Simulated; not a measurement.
All-electron atom: Rb I in [Kr] 5s1. Calculated with a radial shooting solver on a logarithmic mesh with Libxc functionals: Dirac Kohn-Sham, PBE, spin-unpolarised, spherical densities, finite nucleus; Fermi nuclear charge, rms radius 4.2036 fm.

Unscreened Slater integrals over Kohn-Sham orbitals (eV). Large and small components are both included.

| integral | value |
|---|---|
| F0(5s1/2,5s1/2) | 4.6871 |
| F0(5s1/2,4p3/2) | 6.0181 |
| G1(5s1/2,4p3/2) | 0.37316 |
| F0(5s1/2,4p1/2) | 6.0283 |
| G1(5s1/2,4p1/2) | 0.34960 |
| F0(5s1/2,4s1/2) | 6.0918 |
| G0(5s1/2,4s1/2) | 0.19553 |
| F0(4p3/2,4p3/2) | 14.145 |
| F2(4p3/2,4p3/2) | 7.3518 |
| F0(4p3/2,4p1/2) | 14.303 |
| G2(4p3/2,4p1/2) | 7.4272 |
| F0(4p3/2,4s1/2) | 15.310 |
| G1(4p3/2,4s1/2) | 10.111 |
| F0(4p1/2,4p1/2) | 14.466 |
| F0(4p1/2,4s1/2) | 15.515 |
| G1(4p1/2,4s1/2) | 10.363 |
| F0(4s1/2,4s1/2) | 16.843 |

Cost: the run behind this needed 0.11 s of wall time on one thread (processor not recorded).
